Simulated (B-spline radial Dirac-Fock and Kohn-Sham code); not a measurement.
## X-ray scattering factor of Hg²⁺

System: Hg²⁺, configuration 1s2 2s2 2p6 3s2 3p6 3d10 4s2 4p6 4d10 4f14 5s2 5p6 5d9 6p1 (an excited configuration).

The computed values come from a radial atomic solver: Dirac-Fock densities. f₀ is the Fourier transform of the spherical electron density, S the Waller-Hartree incoherent function, and s = sin θ/λ. The electron scattering factor follows from the Mott-Bethe formula f_e = 0.023934 Å⁻¹·(Z − f₀)/s².

```tsv
s (Å⁻¹)	f₀	S	f_e (Å)
0	78.000	0.000	–
0.05	77.138	1.000	27.404
0.1	74.812	3.297	12.418
0.15	71.570	5.915	8.967
0.2	67.891	8.487	7.246
0.25	64.077	10.921	6.098
0.3	60.319	13.226	5.234
0.35	56.744	15.461	4.544
0.4	53.422	17.661	3.976
0.45	50.382	19.824	3.501
0.5	47.618	21.924	3.100
0.6	42.806	25.831	2.473
0.7	38.728	29.246	2.016
0.8	35.162	32.175	1.677
0.9	31.977	34.720	1.419
1	29.114	36.999	1.218
1.1	26.558	39.095	1.057
1.2	24.306	41.056	0.926
1.4	20.689	44.660	0.724
1.6	18.112	47.917	0.579
1.8	16.295	50.864	0.471
2	14.948	53.495	0.389
2.5	12.360	58.658	0.259
3	10.047	62.203	0.186
3.5	8.079	64.779	0.141
4	6.642	66.781	0.110
5	5.090	69.727	0.072
6	4.310	71.762	0.050
```

f₀ starts at the number of electrons, 78, and has fallen to half at s ≈ 0.69 Å⁻¹. The sum of ⟨r²⟩ over the electrons is 48.19 bohr². For an ion f_e diverges as s goes to zero, because of the net charge.
